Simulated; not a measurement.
# Ligand exchange: C2H7Sb + C2H8OSi2 → C2H9SbSi + C2H6OSi

Species: C2H7Sb `C[CH2][SbH2]`, singlet; C2H8OSi2 `C=C[SiH2]O[SiH3]`, singlet; C2H9SbSi `C[CH2][SbH][SiH3]`, singlet; C2H6OSi `C=C[SiH2]O`, singlet. The partners trade H for SiH3: Sb–H and O–SiH3 bonds give way to Sb–SiH3 and O–H.

Shapes, held fixed at every level: PBE0-D4/def2-TZVP. Flexible molecules stand in one conformer, not always the lowest. Programs: an electronic-structure code. The zero-point and thermal change to 298 K, harmonic and unscaled (PBE0-D4/def2-TZVP), is +5.9 kJ/mol.

Estimate ΔH(298 K) of this reaction.

The highest level, CCSD(T)/def2-TZVPP, gives ΔH(298 K) = +80.9 kJ/mol; the levels span +57.3 to +85.1. The column of differences is taken from that level and isn't an error. No measured value is set beside it here. For atoms past krypton def2 sets carry core potentials with scalar relativity. Outer-core shells of Sb are correlated, in sets that cover them unevenly. Core time is wall time times threads, on shared x86 and Arm servers, and rough.

```json
{"level": "SPW92/def2-TZVPP", "kind": "LDA", "ΔH(298 K) (kJ/mol)": "+61.6", "less CCSD(T)/def2-TZVPP": "-19.3", "core time (sum over the molecules)": "22 s"}
{"level": "PBE-D4/def2-TZVPP", "kind": "GGA", "ΔH(298 K) (kJ/mol)": "+57.3", "less CCSD(T)/def2-TZVPP": "-23.6", "core time (sum over the molecules)": "41 s"}
{"level": "B3LYP-D4/def2-TZVPP", "kind": "global hybrid", "ΔH(298 K) (kJ/mol)": "+81.1", "less CCSD(T)/def2-TZVPP": "+0.2", "core time (sum over the molecules)": "78 s"}
{"level": "wB97M-V/def2-TZVPP", "kind": "range-separated hybrid", "ΔH(298 K) (kJ/mol)": "+80.4", "less CCSD(T)/def2-TZVPP": "-0.5", "core time (sum over the molecules)": "3.1 min"}
{"level": "B2PLYP/def2-TZVPP", "kind": "double hybrid", "ΔH(298 K) (kJ/mol)": "+82.2", "less CCSD(T)/def2-TZVPP": "+1.3", "core time (sum over the molecules)": "89 s"}
{"level": "CCSD(T)/def2-SVP", "kind": "coupled cluster or CI", "ΔH(298 K) (kJ/mol)": "+76.1", "less CCSD(T)/def2-TZVPP": "-4.8", "core time (sum over the molecules)": "84 s"}
{"level": "CCSD/def2-TZVPP", "kind": "coupled cluster or CI", "ΔH(298 K) (kJ/mol)": "+85.1", "less CCSD(T)/def2-TZVPP": "+4.2", "core time (sum over the molecules)": "–"}
{"level": "CCSD(T)/def2-TZVPP", "kind": "coupled cluster or CI", "ΔH(298 K) (kJ/mol)": "+80.9", "less CCSD(T)/def2-TZVPP": "0.0", "core time (sum over the molecules)": "46 min"}
```

Cost: 32 timed runs behind this (inputs of 10 to 13 atoms) took 1.6 s to 4.6 min of wall time each (median 7.5 s), on 2 to 4 threads of Arm Neoverse V2 (where recorded). Among them: PBE-D4/def2-TZVPP single point (4 runs), 2.5 to 5.5 s each; B3LYP-D4/def2-TZVPP single point (4 runs), 4.9 to 8.5 s each; CCSD(T)/def2-SVP single point (4 runs), 6.5 to 7.5 s each; wB97M-V/def2-TZVPP single point (4 runs), 12 to 23 s each; PBE0-D4/def2-TZVP vibrational analysis (4 runs), 3 to 4 min each; CCSD(T)/def2-TZVPP single point (4 runs), 2.7 to 4.6 min each. Launch command of the longest: `dft run in.yaml --threads 4 --pin off --events-out ev --progress --plain --max-ram 10444MiB`. This isn't a like-for-like benchmark. Some hosts were shared with other jobs. The program was a development build.
